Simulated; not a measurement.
Computed with an electronic-structure code on PBE0-D4/def2-TZVP structures; ΔE is electronic, products minus reactants. CCSD(T)/CBS adds triple-zeta CCSD(T) − MP2 to the extrapolated MP2 energy (def2 sets, frozen cores). DFT in def2-TZVPP. Scalar relativity is left out up to krypton. Each species was taken in one conformer, which may not be the lowest.

`C[SiH2][S][Zn][F]` + `CC=N` → `C[SiH2]C=N` + `C[S][Zn][F]`  (formal exchange of groups at the Si–S bond)

```tsv
species	ωB97M-V energy (Eh)
`C[SiH2][S][Zn][F]`	-2608.03800
`CC=N`	-133.93857
`C[SiH2]C=N`	-424.61821
`C[S][Zn][F]`	-2317.31012
```

Q: Work out ΔE.

A: ΔE = (-424.61821) + (-2317.31012) − (-2608.03800) − (-133.93857) = 0.04824 Eh = +30.3 kcal/mol. CCSD(T)/CBS gives +30.5 kcal/mol.

Largest T1 diagnostic among the species: 0.015.

The D4 term adds +0.8 kcal/mol with B3LYP and +0.5 kcal/mol with PBE0; it sums over pairs of atoms, weighted by their polarisabilities, and B3LYP, whose exchange is more repulsive, gets the larger term. Leaving LDA and LC-ωPBE aside and taking each functional with its dispersion term where it has one, the values, not all of them listed here, spread over 4.3 kcal/mol, from BLYP-D4 to r2SCAN0-D4. LDA lies +2.0 kcal/mol from PBE without D4. From BLYP to BHLYP (50 % exact exchange), in def2-TZVPP and without D4, ΔE moves by +3.5 kcal/mol.

B3LYP here is the variant with VWN-RPA as its local correlation; programs differ in this.

Wall-clock times of runs on species here (7 to 11 atoms): BLYP-D4/def2-TZVPP single point (4 runs), 0.85 to 2.7 s each on 2 to 4 threads; CCSD(T)/def2-TZVPP single point (2 runs), 12 s to 7.7 min each on 2 threads. They ran on various Arm Neoverse and Intel Xeon processors (where recorded). Some hosts were shared, and the program was a development build.
